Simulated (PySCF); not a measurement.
The aim was a calculation of C3H9Sb, triplet, at the geometry of the source list (a higher spin typed on purpose: for a closed-shell molecule this is an excited state) (all electrons, no relativity) with PySCF with HF/3-21G.

Input for PySCF:
```python
from pyscf import gto, scf

mol = gto.M(
    atom='''
Sb   -0.002000    0.017700    1.228800
C     0.187300   -1.816400    0.081300
H     0.843700   -2.515800    0.592000
H     0.598800   -1.587800   -0.898600
H    -0.792300   -2.272500   -0.034400
C     1.469000    1.082400    0.042200
H     2.465600    0.718000    0.265000
H     1.427800    2.142100    0.266000
H     1.259000    0.931800   -1.010900
C    -1.654000    0.735000    0.019800
H    -2.560700    0.202200    0.285000
H    -1.432600    0.569600   -1.028900
H    -1.809500    1.793700    0.192700
''',
    basis='3-21g',
    charge=0,
    spin=2,
    verbose=4,
)

mf = scf.UHF(mol)
mf.max_cycles = 200
mf.conv_tol = 1e-2
mf.kernel()
```

Output, abridged:

```
PySCF version 2.14.0

[INPUT] verbose = 4
[INPUT] num. atoms = 13
[INPUT] num. electrons = 78
[INPUT] charge = 0
[INPUT] spin (= nelec alpha-beta = 2S) = 2
[INPUT] symmetry False subgroup None
[INPUT] Mole.unit = angstrom
[INPUT] Symbol           X                Y                Z      unit          X                Y                Z       unit  Magmom
[INPUT]  1 Sb    -0.002000000000   0.017700000000   1.228800000000 AA   -0.003779452249   0.033448152405   2.322095461866 Bohr   0.0
[INPUT]  2 C      0.187300000000  -1.816400000000   0.081300000000 AA    0.353945703131  -3.432498532660   0.153634733927 Bohr   0.0
[INPUT]  3 H      0.843700000000  -2.515800000000   0.592000000000 AA    1.594361931296  -4.754172984181   1.118717865743 Bohr   0.0
[INPUT]  4 H      0.598800000000  -1.587800000000  -0.898600000000 AA    1.131568003390  -3.000507140584  -1.698107895534 Bohr   0.0
[INPUT]  5 H     -0.792300000000  -2.272500000000  -0.034400000000 AA   -1.497230008493  -4.294402618074  -0.065006578685 Bohr   0.0
[INPUT]  6 C      1.469000000000   1.082400000000   0.042200000000 AA    2.776007676986   2.045439557229   0.079746442457 Bohr   0.0
[INPUT]  7 H      2.465600000000   0.718000000000   0.265000000000 AA    4.659308732728   1.356823357438   0.500777423010 Bohr   0.0
[INPUT]  8 H      1.427800000000   2.142100000000   0.266000000000 AA    2.698150960654   4.047982331431   0.502667149134 Bohr   0.0
[INPUT]  9 H      1.259000000000   0.931800000000  -1.010900000000 AA    2.379165190827   1.760846802870  -1.910324139323 Bohr   0.0
[INPUT] 10 C     -1.654000000000   0.735000000000   0.019800000000 AA   -3.125607010031   1.388948701555   0.037416577266 Bohr   0.0
[INPUT] 11 H     -2.560700000000   0.202200000000   0.285000000000 AA   -4.839021687174   0.382102622387   0.538571945501 Bohr   0.0
[INPUT] 12 H     -1.432600000000   0.569600000000  -1.028900000000 AA   -2.707221646052   1.076388000552  -1.944339209565 Bohr   0.0
[INPUT] 13 H     -1.809500000000   1.793700000000   0.192700000000 AA   -3.419459422400   3.389601749632   0.364150224204 Bohr   0.0

nuclear repulsion = 379.941114643672
number of shells = 46
number of NR pGTOs = 153
number of NR cGTOs = 76
basis = 3-21g
ecp = {}

******** <class 'pyscf.scf.uhf.UHF'> ********
method = UHF
initial guess = minao
damping factor = 0
level_shift factor = 0
DIIS = <class 'pyscf.scf.diis.CDIIS'>
diis_start_cycle = 1
diis_space = 8
diis_damp = 0
SCF conv_tol = 0.01
SCF conv_tol_grad = None
SCF max_cycles = 50
direct_scf = True
direct_scf_tol = 1e-13
number electrons alpha = 40  beta = 38
<class 'pyscf.scf.uhf.UHF'> does not have attributes  max_cycles
Set gradient conv threshold to 0.1
init E= -6389.40895576805

cycle= 1 E= -6403.64723186144  delta_E= -14.2  |g|= 0.209  |ddm|=  3.3
cycle= 2 E= -6403.68635659766  delta_E= -0.0391  |g|= 0.0649  |ddm|= 0.504
cycle= 3 E= -6403.69107335416  delta_E= -0.00472  |g|= 0.026  |ddm|= 0.27
Extra cycle  E= -6403.69189972392  delta_E= -0.000826  |g|= 0.0145  |ddm|= 0.0877
converged SCF energy = -6403.69189972392  <S^2> = 2.0089484  2S+1 = 3.0059597
```

**Question.** Diagnose this run.

**Answer.** mf.max_cycles is no attribute (max_cycle is), and conv_tol is loose. The run ends without an error, but with the wrong result: -6403.69190 Eh against -6403.69242 Eh for the correct input (0.329 kcal/mol). Mend: drop both lines.
```diff
 mf = scf.UHF(mol)
-mf.max_cycles = 200
-mf.conv_tol = 1e-2
 mf.kernel()
```
